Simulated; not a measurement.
Reactions of C6H14O2Sn (`CC(C)[O][Sn][O]C(C)C`).

Computed with an electronic-structure code on PBE0-D4/def2-TZVP structures; ΔE is electronic, products minus reactants. CBS: MP2 limit from def2 TZ/QZ plus the TZ coupled-cluster correction, frozen cores. This one scheme is used for every species, atoms too. Functionals use def2-TZVPP. B3LYP here is the variant with VWN-RPA as its local correlation; programs differ in this. Open shells (•) are unrestricted, without spin–orbit coupling. Spin–orbit coupling would lower the free atoms: a little for C, O; strongly for Sn. def2 core potentials past Kr. Bonds to Ge, In, Sn are less sure, by a few kJ/mol each and by 10 to 20 or more in all where they break to atoms, as the def2 sets lack core-valence functions. Scalar relativity is left out up to krypton. One conformer a species, not always the lowest.

```tsv
reaction	HF/CBS(def2) (kJ/mol)	MP2/CBS(def2) (kJ/mol)	B3LYP-D4 (kJ/mol)	PBE-D4 (kJ/mol)	CCSD(T)/CBS(def2) (kJ/mol)
`CC(C)[O][Sn][O]C(C)C` + `[OH][GeH2][F]` → `CC(C)[O][GeH2][F]` + `CC(C)[O][Sn][OH]`	6	10	7	8	9
`CC(C)[O][Sn][O]C(C)C` + `SB(S)Cl` → `CC(C)[O][Sn][SH]` + `CC(C)OB(S)Cl`	-107	-84	-94	-86	-87
`CC(C)[O][Sn][O]C(C)C` + `CC(=O)F` → `CC(C)[O][Sn][F]` + `CC(=O)OC(C)C`	-83	-75	-75	-73	-75
`CC(C)[O][Sn][O]C(C)C` → 6 C• + 14 H• + 2 O• + Sn•	6618	9185	9042	9230	9059
`CC(C)[O][Sn][O]C(C)C` + `O[Si]F` → `CC(C)O[Si]F` + `CC(C)[O][Sn][OH]`	1	9	4	5	9
`CC(C)[O][Sn][O]C(C)C` → `CC(C)[O][Sn][OH]` + `C=CC`	52	86	74	83	81
`CC(C)[O][Sn][O]C(C)C` + `BN` → `BNC(C)C` + `CC(C)[O][Sn][OH]`	-2	-7	-1	-5	-4
`CC(C)[O][Sn][O]C(C)C` + `[OH][InH2]` → `CC(C)[O][InH2]` + `CC(C)[O][Sn][OH]`	10	14	12	12	13
```

Largest T1 diagnostic: 0.017, for `[OH][InH2]`.

Wall-clock times of runs on species here (4 to 23 atoms): PBE0-D4/def2-TZVPP single point (17 runs), 0.65 to 14 s each on 2 to 4 threads, plus one NVIDIA H100 GPU for 7 of the runs; PBE0-D4/def2-TZVP vibrational analysis (10 runs), 9 s to 2.9 min each on 2 to 4 threads, plus one NVIDIA H100 GPU for 2 of the runs. They ran on various AMD EPYC, Arm Neoverse and Intel Xeon processors (where recorded). Some hosts and some GPUs were shared, and the program was a development build.
